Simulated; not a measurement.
Results of a calculation; reference values are marked as such.
Problem. Rg, configuration [Rn] 5f14 6d9.75 7s1 7p0.25 (fractional occupations, a model configuration). Code: a radial shooting solver on a logarithmic mesh with Libxc functionals. Model: Dirac Kohn-Sham, OLYP, spin-unpolarised, spherical densities, finite nucleus; open shells fill j = l - 1/2 first; Fermi nuclear charge, rms radius 6.05 fm (estimated from 0.836 A^(1/3) + 0.57 fm). Some entries of the table are withheld. Estimate them.

| orbital | occ. | eigenvalue (hartree) | <1/r> (bohr^-1) | <r> (bohr) |
|---|---|---|---|---|
| 1s1/2 | 2 | -6860.859 | 181.6 | 0.009999 |
| 2s1/2 | 2 | -1387.846 | 48.50 | 0.04099 |
| 2p1/2 | 2 | -1352.534 | 49.15 | 0.03187 |
| 2p3/2 | 4 | -974.1847 | 28.44 | 0.04508 |
| 3s1/2 | 2 | -370.6539 | 17.03 | 0.1085 |
| 3p1/2 | 2 | -353.1890 | 17.09 | 0.1003 |
| 3p3/2 | 4 | -261.9214 | 11.58 | 0.1239 |
| 3d3/2 | 4 | -234.3023 | 11.48 | 0.1056 |
| 3d5/2 | 6 | -218.5036 | 10.64 | 0.1120 |
| 4s1/2 | 2 | -105.0494 | 7.249 | 0.2329 |
| 4p1/2 | 2 | -96.48838 | 7.181 | 0.2284 |
| 4p3/2 | 4 | -70.58085 | 5.304 | 0.2715 |
| 4d3/2 | 4 | -57.19021 | 5.138 | (1) |
| 4d5/2 | 6 | -52.95886 | 4.839 | (2) |
| 4f5/2 | 6 | -35.35896 | 4.625 | 0.2537 |
| 4f7/2 | 8 | -34.11808 | 4.514 | 0.2591 |
| 5s1/2 | 2 | -26.78143 | 3.345 | 0.4619 |
| 5p1/2 | 2 | -22.96766 | 3.245 | (3) |
| 5p3/2 | 4 | -15.60416 | 2.516 | (4) |
| 5d3/2 | 4 | -10.03270 | 2.312 | 0.5882 |
| 5d5/2 | 6 | -8.98342 | 2.188 | 0.6141 |
| 6s1/2 | 2 | -4.62098 | 1.472 | 0.9532 |
| 6p1/2 | 2 | -3.27211 | 1.359 | 1.021 |
| 5f5/2 | 6 | -2.45016 | 1.805 | 0.7219 |
| 5f7/2 | 8 | -2.23493 | 1.757 | 0.7397 |
| 6p3/2 | 4 | -1.79613 | 1.039 | 1.264 |
| 6d3/2 | 4 | -0.31789 | (5) | 1.738 |
| 7s1/2 | 1 | -0.31255 | 0.5048 | 2.551 |
| 6d5/2 | 5.75 | -0.21455 | (6) | 1.912 |
| 7p1/2 | 0.25 | -0.08804 | 0.3537 | 3.704 |
| 7p3/2 | 0 | -0.03050 | 0.2083 | 6.088 |

Solution. 
(1) 4d3/2 <r> (bohr): 0.2629
(2) 4d5/2 <r> (bohr): 0.2744
(3) 5p1/2 <r> (bohr): 0.4695
(4) 5p3/2 <r> (bohr): 0.5549
(5) 6d3/2 <1/r> (bohr^-1): 0.7521
(6) 6d5/2 <1/r> (bohr^-1): 0.6845

Cost: the calculation behind this took 0.21 s of wall time on one thread (processor not recorded).
